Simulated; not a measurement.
Results of a calculation; reference values are marked as such.
Cl4+, 13 electrons, occupied as [Ne] 3s1.5 3p1 4f0.5 (fractional occupations, a model configuration). Code: a radial shooting solver on a logarithmic mesh with Libxc functionals. Model: scalar-relativistic Kohn-Sham, OLYP, spin-polarised, spherical densities, point nucleus; open shells are filled with parallel spins first.

Normalised radial functions P(r) = r R(r), r in bohr:

r	2s down	3s down	4f up
0.005016	0.1804	0.0675	0.0000
0.006479	0.2267	0.0848	0.0000
0.008437	0.2847	0.1065	0.0000
0.01099	0.3536	0.1323	0.0000
0.01431	0.4330	0.1619	0.0000
0.01863	0.5202	0.1944	0.0000
0.02426	0.6088	0.2273	0.0000
0.03133	0.6852	0.2554	0.0000
0.0408	0.7361	0.2735	0.0000
0.05312	0.7326	0.2704	0.0000
0.06917	0.6421	0.2337	0.0000
0.09007	0.4328	0.1510	0.0001
0.1173	0.0869	0.0161	0.0002
0.1515	-0.3632	-0.1561	0.0004
0.1973	-0.8791	-0.3439	0.0010
0.2569	-1.3258	-0.4807	0.0024
0.3345	-1.5614	-0.4879	0.0057
0.4356	-1.4959	-0.3046	0.0129
0.5672	-1.1588	0.0644	0.0281
0.7326	-0.7186	0.5013	0.0572
0.954	-0.3319	0.8596	0.1133
1.242	-0.1082	0.9639	0.2061
1.617	-0.0227	0.7783	0.3319
2.106	-0.0027	0.4560	0.4648
2.721	-0.0002	0.1918	0.5593
3.543	0.0000	0.0480	0.5599
4.613	0.0000	0.0064	0.4177
6.007	0.0000	0.0004	0.2221
7.822	0.0000	0.0000	0.0739
10.18	0.0000	0.0000	0.0125

2s down: eigenvalue -323.50 eV, 1 radial node at r = 0.124 bohr, <r> = 0.441 bohr, 90 % of the charge inside 0.688 bohr. 3s down: eigenvalue -74.912 eV, 2 radial nodes at r = 0.120, 0.545 bohr, <r> = 1.35 bohr, 90 % of the charge inside 2.00 bohr. 4f up: eigenvalue -17.842 eV, 0 radial nodes, <r> = 3.53 bohr, 90 % of the charge inside 5.22 bohr.

Run time: the run behind this needed 0.12 s of wall time on one thread of Intel Xeon Platinum 8375C. The host was shared, so the time is rough.
